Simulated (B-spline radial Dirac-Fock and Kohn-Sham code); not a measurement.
# Photoelectron lines of Fm⁴⁺ at 369 eV

System: fermium as Fm⁴⁺, configuration [Rn] 5f10.

Calculated with an atomic code on a B-spline grid, using independent-particle photoionisation in a Dirac-Hartree-Slater potential with a Latter tail, all multipoles, thresholds from Dirac-Fock ΔSCF. The asymmetry parameter β is from the dipole term alone. Kinetic energies are from the vacuum level. Open shells are spread statistically over j, without multiplet splitting.

The last column is dσ/dΩ = σ/(4π) · [1 + β P₂(cos θ)] at θ = 0° from the polarisation vector of linearly polarised light.

```csv
subshell,electrons,binding (eV),kinetic (eV),σ (kb),β,dσ/dΩ (kb/sr)
5p3/2,4,334.4,34.56,227,-0.74,4.77
5d3/2,4,209.4,159.6,92.3,-0.60,2.91
5d5/2,6,194.9,174.1,161,-0.72,3.63
5f5/2,4.29,58.48,310.5,118,-0.31,6.52
5f7/2,5.71,56.24,312.8,171,-0.20,10.9
6s,2,115.4,253.6,18.4,0.45,2.12
6p1/2,2,86.91,282.1,16.0,0.18,1.50
6p3/2,4,69.23,299.8,47.0,0.01,3.77
```

Branching ratios of the spin-orbit partners (statistical value in brackets): 5d 1.75 (1.50), 5f 1.45 (1.33), 6p 2.93 (2.00).

Run: 14 s of CPU time on 1 thread of Neoverse-N1 (shared host), peak memory 0.48 GiB.
